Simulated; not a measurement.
A nucleus of charge 11.5 with 9 electrons, 9 electrons, occupied as [He] 2s2 2p5. Calculated with a radial shooting solver on a logarithmic mesh with Libxc functionals: scalar-relativistic Kohn-Sham, r2SCAN, spin-unpolarised, spherical densities, finite nucleus; meta-GGA in the generalised Kohn-Sham scheme; Fermi nuclear charge, rms radius 2.9936 fm.

Unscreened Slater integrals over Kohn-Sham orbitals (hartree).

integral,value
"F0(2p,2p)",1.3408
"F2(2p,2p)",0.61290
"F0(2p,2s)",1.3025
"G1(2p,2s)",0.78438
"F0(2p,1s)",1.8996
"G1(2p,1s)",0.24012
"F0(2s,2s)",1.2795
"F0(2s,1s)",1.8117
"G0(2s,1s)",0.14236
"F0(1s,1s)",6.9036

Derived for the open shells (J is the average intra-shell exchange parameter used in DFT+U). 2p: J = F2/5 = 0.1226 hartree.

Cost: the calculation behind this took 0.05 s of wall time on one thread (processor not recorded).
